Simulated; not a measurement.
A set of 12 reactions (atomization), with CCSD(T)/CBS values in kJ/mol:

```csv
reaction,ΔE
`CCCCCCS` → 6 C• + 14 H• + S•,8147.2
`C#CC(F)[SiH3]` → 3 C• + F• + 5 H• + Si•,3815.2
`CC(C)O[Si]Cl` → 3 C• + Cl• + 7 H• + O• + Si•,5085.0
`C[CH2][Al]([F])[Cl]` → Al• + 2 C• + Cl• + F• + 5 H•,3840.8
`O/C([SiH3])=C/S` → 2 C• + 6 H• + O• + S• + Si•,3909.9
`[F][InH][CH2]O[SiH3]` → C• + F• + 6 H• + In• + O• + Si•,3552.2
`[CH3][In-]([CH3])([OH2+])[Cl]` → 2 C• + Cl• + 8 H• + In• + O•,4420.8
`C=[C](O)[GaH][CH3]` → 3 C• + Ga• + 7 H• + O•,4422.5
`C=[CH][Al]([CH3])[OH]` → Al• + 3 C• + 7 H• + O•,4704.5
`[OH][Ge][N]([SiH3])[SiH3]` → Ge• + 7 H• + N• + O• + 2 Si•,3915.5
`O=C1O[Si]1(O)F` → C• + F• + H• + 3 O• + Si•,3235.8
`[F][GaH][B](S)Cl` → B• + Cl• + F• + Ga• + 2 H• + S•,2197.3
```

Computed with an electronic-structure code on PBE0-D4/def2-TZVP structures; ΔE is electronic, products minus reactants. CCSD(T)/CBS is the MP2 limit (def2-TZVPP, def2-QZVPP) plus CCSD(T) − MP2 in def2-TZVPP, frozen cores. This one scheme is used for every species, atoms too. For atomizations the MP2-based limit and the directly extrapolated one differ by several kJ/mol either way, and by 10 to 25 for some Ge, Se and Sn compounds, so smaller differences from it don't rank the levels. DFT in def2-TZVPP. B3LYP here is the variant with VWN-RPA as its local correlation; programs differ in this. Open shells (•) are unrestricted, without spin–orbit coupling. Spin–orbit coupling would lower the free atoms: a little for Al, B, C, Cl, F, O, S, Si; clearly for Ga, Ge; strongly for In. def2 core potentials past Kr. For Ga, Ge, In outer-core shells are correlated without core-valence functions, so the limit isn't a true one: a few kJ/mol of doubt a bond, and 10 to 20 or more in all where bonds break to atoms. Scalar relativity is left out up to krypton. Each species was taken in one conformer, which may not be the lowest.

Task: Give the mean, mean absolute and largest difference (level minus CCSD(T)/CBS, kJ/mol) for: revPBE-D4, BLYP-D4, r2SCAN-D4, B97M-V, PBE0-D4, ωB97M-V, B2PLYP, PBE, B3LYP, BHLYP, HF/def2-SVP, MP2/def2-SVP, SCS-MP2/def2-TZVPP, CCSD/CBS(def2). (An estimate is asked.)

Result: The calculation gave: 
| level | mean | mean absolute | largest |
| --- | --- | --- | --- |
| revPBE-D4 | -39.2 | 39.9 | -98.9 |
| BLYP-D4 | -25.2 | 31.5 | -81.6 |
| r2SCAN-D4 | 5.3 | 17.9 | 38.9 |
| B97M-V | 4.8 | 14.2 | 41.2 |
| PBE0-D4 | -11.4 | 28.9 | -82.1 |
| ωB97M-V | 4.6 | 12.6 | 27.1 |
| B2PLYP | -58.6 | 58.6 | -91.0 |
| PBE | 41.1 | 55.9 | 117.2 |
| B3LYP | -62.1 | 62.1 | -97.9 |
| BHLYP | -175.4 | 175.4 | -257.3 |
| HF/def2-SVP | -1156.4 | 1156.4 | -1915.6 |
| MP2/def2-SVP | -188.2 | 188.2 | -316.1 |
| SCS-MP2/def2-TZVPP | -64.6 | 64.6 | -123.4 |
| CCSD/CBS(def2) | -66.5 | 66.5 | -96.8 |

The largest T1 diagnostic in the set is 0.018, for Al• (customary mark 0.045).

CCSD(T)/CBS is a level of theory with its own doubt, and the functionals carry their triple-zeta basis error, so these figures describe this set and don't rank the functionals.

Wall-clock times of runs on species here (7 to 21 atoms): revPBE-D4/def2-TZVPP single point (12 runs), 0.8 to 10 s each on 2 to 4 threads, plus one NVIDIA H100 GPU for one of the runs; PBE-D4/def2-TZVPP single point (12 runs), 0.95 to 9 s each on 2 to 4 threads, plus one NVIDIA H100 GPU for one of the runs; r2SCAN-D4/def2-TZVPP single point (12 runs), 1.7 to 12 s each on 2 to 4 threads, plus one NVIDIA H100 GPU for one of the runs; wB97M-V/def2-TZVPP single point (12 runs), 3.7 to 20 s each on 2 to 4 threads, plus one NVIDIA H100 GPU for one of the runs; PBE0-D4/def2-TZVP relaxation (12 runs), 8 s to 3 min each on 2 to 4 threads, plus one NVIDIA H100 GPU for one of the runs; PBE0-D4/def2-TZVP vibrational analysis (11 runs), 45 s to 4.7 min each on 4 threads. They ran on various AMD EPYC, Arm Neoverse and Intel Xeon processors. The hosts and some GPUs were shared, and the program was a development build.
